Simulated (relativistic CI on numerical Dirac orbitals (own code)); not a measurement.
Inner-shell lines of Mc CIV

Computed by Dirac-Coulomb-Breit CI, orbitals from a KLI potential per configuration, model QED, unscaled Slater integrals (own radial code, finite nucleus).

Configurations in the expansion (outside the closed core 1s2 2p6): 2s2 3s2, 2s 3s2 3p, 2s 3s2 4p, 2s2 3s 3p, 2s 3s 3p2, 2s 3s 3p 4p. Levels of other configurations are missing.

The table holds the strongest lines. The upper levels have an inner-shell vacancy. Auger decay, open to those above the ionisation limit, is not computed, and radiative decays to configurations outside the model are missing too. Absolute energies can be off by a few tenths of a per cent, so close lines can change order. LS names give the leading component, which can be well under half, for lower levels too. Brackets number the levels in order of energy.

```csv
E (eV),Upper,Lower,A (s⁻¹),gA (s⁻¹)
32789.7,2s 3s 3p2 5P_1 [8],2s2 3s 3p 3P°_1 [3],4.11e+15,1.23e+16
32791.9,2s 3s 3p2 5P_2 [12],2s2 3s 3p 3P°_2 [4],1.92e+15,9.61e+15
32796.2,2s 3s 3p2 3D_2 [15],2s2 3s 3p 1P°_1 [5],1.68e+15,8.41e+15
32819.6,2s 3s 3p2 3D_3 [13],2s2 3s 3p 3P°_2 [4],4.12e+15,2.88e+16
32820.5,2s 3s 3p2 5P_1 [8],2s2 3s 3p 3P°_0 [2],2.07e+15,6.20e+15
32821.4,2s 3s2 3p 3P°_1 [6],2s2 3s2 1S_0 [1],4.15e+15,1.24e+16
32823.0,2s 3s 3p2 3P_0 [16],2s2 3s 3p 1P°_1 [5],4.15e+15,4.15e+15
32825.2,2s 3s 3p2 1P_1 [17],2s2 3s 3p 1P°_1 [5],3.56e+15,1.07e+16
32834.0,2s 3s 3p2 3P_1 [14],2s2 3s 3p 3P°_2 [4],3.07e+15,9.21e+15
32863.0,2s 3s 3p2 3D_2 [15],2s2 3s 3p 3P°_2 [4],1.43e+15,7.14e+15
32873.7,2s 3s 3p2 1D_2 [19],2s2 3s 3p 1P°_1 [5],2.30e+15,1.15e+16
32879.8,2s 3s 3p2 3P_0 [9],2s2 3s 3p 3P°_1 [3],5.84e+15,5.84e+15
32939.5,2s 3s 3p2 3P_1 [18],2s2 3s 3p 3P°_2 [4],9.00e+14,2.70e+15
32940.5,2s 3s 3p2 1D_2 [19],2s2 3s 3p 3P°_2 [4],6.88e+14,3.44e+15
36399.4,2s 3s 3p2 3D_2 [15],2s2 3s 3p 3P°_1 [3],1.38e+15,6.92e+15
36401.3,2s 3s 3p2 3P_1 [14],2s2 3s 3p 3P°_0 [2],1.21e+15,3.63e+15
36408.0,2s 3s 3p2 5P_3 [20],2s2 3s 3p 3P°_2 [4],4.51e+14,3.16e+15
36428.4,2s 3s 3p2 1P_1 [17],2s2 3s 3p 3P°_1 [3],1.20e+15,3.59e+15
36440.3,2s 3s2 3p 1P°_1 [11],2s2 3s2 1S_0 [1],1.68e+15,5.05e+15
36445.2,2s 3s 3p2 1P_1 [23],2s2 3s 3p 1P°_1 [5],2.14e+15,6.43e+15
36458.8,2s 3s 3p2 3P_2 [21],2s2 3s 3p 3P°_2 [4],2.14e+15,1.07e+16
36488.2,2s 3s 3p2 3S_1 [22],2s2 3s 3p 3P°_2 [4],1.06e+15,3.17e+15
42884.0,2s 3s 3p 4p 3D_2 [30],2s2 3s 3p 3P°_1 [3],1.41e+15,7.04e+15
42900.1,2s 3s 3p 4p 5D_1 [29],2s2 3s 3p 3P°_0 [2],1.07e+15,3.22e+15
42952.2,2s 3s 3p 4p 5P_2 [44],2s2 3s 3p 3P°_2 [4],6.47e+14,3.23e+15
42953.0,2s 3s 3p 4p 3D_3 [45],2s2 3s 3p 3P°_2 [4],1.47e+15,1.03e+16
42967.0,2s 3s2 4p 3P°_1 [26],2s2 3s2 1S_0 [1],1.54e+15,4.61e+15
42970.2,2s 3s 3p 4p 3D_1 [49],2s2 3s 3p 1P°_1 [5],1.02e+15,3.07e+15
42972.7,2s 3s 3p 4p 3D_1 [32],2s2 3s 3p 3P°_1 [3],9.79e+14,2.94e+15
42995.6,2s 3s 3p 4p 3P_1 [46],2s2 3s 3p 3P°_2 [4],1.04e+15,3.12e+15
42998.4,2s 3s 3p 4p 3D_2 [47],2s2 3s 3p 3P°_2 [4],5.62e+14,2.81e+15
43015.5,2s 3s 3p 4p 3D_2 [51],2s2 3s 3p 1P°_1 [5],1.03e+15,5.14e+15
44353.4,2s 3s 3p 4p 3D_2 [39],2s2 3s 3p 3P°_1 [3],5.12e+14,2.56e+15
44408.3,2s 3s 3p 4p 3D_3 [54],2s2 3s 3p 3P°_2 [4],4.83e+14,3.38e+15
44419.4,2s 3s2 4p 1P°_1 [35],2s2 3s2 1S_0 [1],9.14e+14,2.74e+15
```

Timing: the run behind this took 0.26 s of wall time on one thread (processor not recorded).
